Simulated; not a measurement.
Results of a calculation; reference values are marked as such.
Question: The meitnerium ion Mt4+, [Rn] 5f14 6d5. Code: a radial shooting solver on a logarithmic mesh with Libxc functionals. Model: non-relativistic Kohn-Sham, PBE, spin-polarised, spherical densities, point nucleus. Every spin shell is full or empty, so the densities are truly spherical. Functionals are evaluated on that one density, not self-consistently. Rank these orbital-free kinetic functionals by their error against the exact value of the orbitals, and give that value: Thomas-Fermi, TF + vW/5, LC94, APBEK, revAPBEK, Perdew 92, PG1, DePristo-Kress, Ernzerhof.

Answer: Exact: 38379.8 hartree. From best to worst, with 100 (|E| - |E exact|)/|E exact| (equal figures are ties): LC94 +0.04, APBEK +0.06, revAPBEK +0.17, DePristo-Kress -0.20, Ernzerhof -0.44, Perdew 92 -0.61, TF + vW/5 +2.21, Thomas-Fermi -4.17, PG1 +11.02.

Timing: the calculation behind this took 0.5 s on one thread (processor not recorded).
